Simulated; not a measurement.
Relative stability

The two ends of one reaction step of C₂H₈AlFO, singlet (PBE0-D4/def2-TZVP).

A:

```xyz
13
angstrom
Al -0.3541 0.3116 -0.0536
C 1.2223 0.2142 1.1358
C -0.2550 -0.1113 -1.9508
O -1.6888 1.2594 0.4385
H -0.2165 -1.7570 1.3090
F -0.9299 -1.6456 0.7213
H 1.8198 1.1253 1.0189
H 1.9037 -0.6122 0.8994
H 0.9827 0.1582 2.2049
H 0.3541 -0.9977 -2.1515
H 0.1890 0.7155 -2.5152
H -1.2490 -0.2855 -2.3724
H -1.7784 1.6250 1.3156
```

B:

Al1  (-1.167, 0.017, -0.152)
C2  (1.432, -0.220, 1.252)
C3  (-0.298, -0.189, -1.864)
O4  (-1.542, 1.557, 0.446)
H5  (0.702, -1.030, 1.337)
F6  (-1.751, -1.298, 0.670)
H7  (0.949, 0.755, 1.148)
H8  (2.086, -0.400, 0.400)
H9  (2.018, -0.203, 2.171)
H10  (0.283, -1.113, -1.913)
H11  (0.367, 0.651, -2.073)
H12  (-1.038, -0.227, -2.669)
H13  (-2.041, 1.701, 1.247)
(Å)

Basis: def2-TZVPP; cores frozen in the correlated methods. B3LYP uses VWN-RPA correlation.

Problem. Which structure is lower at CCSD(T), and by how much? (To be estimated.)

Solution. Computed: B, by 1.867 eV (electronic energy, against the other). By their contacts, A is C₂H₈AlFO ([CH3][Al]([CH3])([OH])[FH]) and B is a complex of CH₄AlFO ([CH3][Al]([OH])[F]) + CH₄.

All methods give the same order:

```csv
method,E(B) − E(A) (eV)
SPW92,-1.681
PBE-D4,-1.801
BLYP-D4,-1.951
r2SCAN-D4,-1.884
B97M-V,-1.925
PBE0-D4,-1.814
B3LYP-D4,-1.951
r2SCAN0-D4,-1.878
BHLYP-D4,-1.982
CAM-B3LYP-D4,-1.943
wB97X-V,-1.881
wB97M-V,-1.851
B2PLYP,-1.943
PBE-QIDH,-1.846
RPA on PBE,-1.851
HF,-2.086
MP2,-1.884
CCSD,-1.898
CCSD(T),-1.867
```

T1 diagnostic: at most 0.012.

Labels in which every atom is bracketed show which atoms are joined, not bond orders.

For scale, one of the runs: CCSD(T)/def2-TZVPP, 278 basis functions, launched by `dft run in.yaml --threads 8 --pin off --events-out ev --progress --plain --max-ram 19148MiB`. The run took 2.4 min on 8 CPU threads of an Intel Xeon (shared host), with 8 GiB of host memory at its peak.
